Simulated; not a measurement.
All-electron atom: Pm I in [Xe] 4f5 6s2 (the NIST ground configuration). Method: Dirac Kohn-Sham, PBE, spin-unpolarised, spherical densities, point nucleus; open shells fill j = l - 1/2 first; computed with a radial shooting solver on a logarithmic mesh with Libxc functionals.

X-ray form factor f0, the Fourier transform of the density (f0(0) = 61):

| sin(theta)/lambda (1/angstrom) | f0 (electrons) |
|---|---|
| 0.05 | 59.562 |
| 0.1 | 56.445 |
| 0.15 | 53.036 |
| 0.2 | 49.630 |
| 0.25 | 46.285 |
| 0.3 | 43.122 |
| 0.4 | 37.647 |
| 0.5 | 33.238 |
| 0.6 | 29.577 |
| 0.8 | 23.830 |
| 1 | 19.880 |
| 1.25 | 16.750 |
| 1.5 | 14.542 |
| 2 | 10.772 |

Timing: the run behind this took 0.16 s of wall time on one thread of AMD EPYC 7R43. The host was shared with other jobs, which can slow a run.
